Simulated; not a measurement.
CH3O, charge -1, singlet, at a GFN2-xTB geometry (a state made from the parent by changing its charge) (a gas-phase anion, which may not be bound at this level); R2SCAN/aug-cc-pVDZ.

Here is a job for the program.
Input:
```yaml
crystal:
  periodic: [false, false, false]
  atoms:
    - {symbol: C, position_ang: [-0.51390156, 0.07626767, 0.02223563]}
    - {symbol: O, position_ang: [0.76449148, -0.11345749, -0.03307821]}
    - {symbol: H, position_ang: [-1.00021609, -0.07494676, 1.06091615]}
    - {symbol: H, position_ang: [-0.87862308, 1.13345583, -0.27366344]}
    - {symbol: H, position_ang: [-1.15368332, -0.60845513, -0.65604075]}
basis:
  gaussian:
    orbitals: aug-cc-pVDZ
hamiltonian:
  xc: r2scan
total_charge: -1
```

What the program printed (banner, timings and long lists left out):

```
Functional definition: r2SCAN
599 factors; their error is unknown
mean field evaluation 1: about -3130.0674 eV, gradient 1.6e1 eV
mean field evaluation 2: about -3129.5121 eV, gradient 2.2e1 eV
mean field evaluation 4: about -3130.7820 eV, gradient 3.2e0 eV
mean field evaluation 8: about -3130.8033 eV, gradient 6.9e-2 eV
mean field evaluation 16: about -3130.7870 eV, gradient 5.3e-5 eV
mean field -3130.78697188 eV, -115.0542990928 hartree, gradient 5.3e-5 eV, S^2 0.000000; 0 other end points of the search recorded, 0 dependent functions left out
reference -3130.78698903 eV, -115.0542997232 hartree; 9, 9 occupied and 64, 64 virtual orbitals, 599 factors
Total energy: -3130.78698903 eV, -115.0542997232 hartree
```
